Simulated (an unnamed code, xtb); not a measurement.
One start relaxed at several levels (xtb for GFN2-xTB, else the unnamed code in def2-TZVP; correlated levels with the program's default frozen cores; the unnamed code runs restricted): C2H7FSi (intended: SMILES FCC[SiH3]), force-field geometry of the drawing.

```xyz
11

F     -1.3824    -1.2882     0.8221
C     -0.0522    -1.3223     0.4421
C      0.5486     0.0785     0.4832
Si    -0.2666     1.2098    -0.7703
H      0.0309    -1.7508    -0.5795
H      0.5019    -1.9800     1.1446
H      1.6335     0.0217     0.2535
H      0.4219     0.5112     1.4980
H     -1.7012     1.3269    -0.4693
H     -0.0912     0.6533    -2.1201
H      0.3568     2.5398    -0.7041
```
Charge 0, spin multiplicity 1.

MP2 started from a stationary point reached with PBE0/def2-TZVP. Bonds are judged by distance (1.2 times the sum of covalent radii, 1.32 for bridging hydrogen, 1.5 where pieces are held stiffly; atoms across a flat four-ring of two O, N, S or halogen bridges, and doubly bridged s-block atoms, are not joined).

| level | first stationary point | lowering from it (kcal/mol) | final structure | point group | C–C bonds (Å) | C–F bonds (Å) | C–Si bonds (Å) | lowest mode (cm⁻¹) | rough cost (core-s, shared machine) |
|---|---|---|---|---|---|---|---|---|---|
| GFN2-xTB | minimum | 0.0 | same bonds | C1 | 1.516 | 1.377 | 1.909 | 79 | - |
| PBE | minimum | 0.0 | same bonds | C1 | 1.518 | 1.409 | 1.899 | 82 | 200 |
| PBE0 | minimum | 0.0 | same bonds | C1 | 1.510 | 1.388 | 1.887 | 84 | 300 |
| MP2 | minimum | 0.0 | same bonds | C1 | ? | ? | ? | 88 | 800 (from a pre-relaxed start) |

**Question.** Estimate the withheld MP2 entries.

**Answer.** 
- MP2, C–C bonds (Å): 1.513
- MP2, C–F bonds (Å): 1.396
- MP2, C–Si bonds (Å): 1.888

PBE: Another start of this set ends 0.85 kcal/mol lower at this level (same bonds; that end against this one: another conformation, F–C–C–Si torsions 180° against 54°; Cs).
PBE0: Another start of this set ends 0.78 kcal/mol lower at this level (same bonds; that end against this one: another conformation, F–C–C–Si torsions 180° against 54°; Cs).
MP2: Another start of this set ends 0.54 kcal/mol lower at this level (same bonds; that end against this one: another conformation, F–C–C–Si torsions 180° against 53°; Cs).
